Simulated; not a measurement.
Isolated molecules relaxed with PBE0-D4/def2-TZVP; ΔE leaves out vibrations. CCSD(T)/CBS is the MP2 limit (def2-TZVPP, def2-QZVPP) plus CCSD(T) − MP2 in def2-TZVPP, frozen cores. DFT in def2-TZVPP. HSE06 is defined as in plane-wave codes. One conformer a species, not always the lowest.

Reaction (isomerisation): `O/C([SiH3])=C/S` → `CC1(O)[SiH2]S1`

(1) Is it downhill or uphill in electronic energy at CCSD(T)/CBS, and by how much? (An estimate is asked.)

(2) What do these levels give: LDA (SPW92), BLYP-D4, r2SCANh-D4, BHLYP-D4, ωB97M-V, BLYP, HSE06, BHLYP, HF/def2-SVP, MP2/def2-SVP, MP2/def2-TZVPP, SCS-MP2/def2-TZVPP? (Estimate.)

Largest T1 diagnostic among the species: 0.013.

Results:

(1) Computed: Downhill: ΔE = -77.2 kJ/mol.

(2) The calculation gave: LDA (SPW92) -89.3, BLYP-D4 -59.1, r2SCANh-D4 -83.9, BHLYP-D4 -63.5, ωB97M-V -72.8, BLYP -57.4, HSE06 -83.2, BHLYP -62.7, HF/def2-SVP -44.0, MP2/def2-SVP -74.1, MP2/def2-TZVPP -84.1, SCS-MP2/def2-TZVPP -72.3 kJ/mol.

In def2-TZVPP, CCSD(T) changes the Hartree–Fock value by −24.3 kJ/mol (the triples alone add −3.1 kJ/mol) and MP2 changes it by −37.4 kJ/mol. From BLYP to BHLYP (50 % exact exchange), in def2-TZVPP and without D4, ΔE moves by −5.4 kJ/mol.

Wall times of runs on species here (11 atoms): BLYP-D4/def2-TZVPP single point (2 runs), 1.9 to 2.5 s each; PBE0-D4/def2-TZVP vibrational analysis (2 runs), 2.3 to 2.8 min each. They ran on 4 threads of Arm Neoverse V1 or Arm Neoverse V2. The hosts were shared with other jobs. The program was a development build.
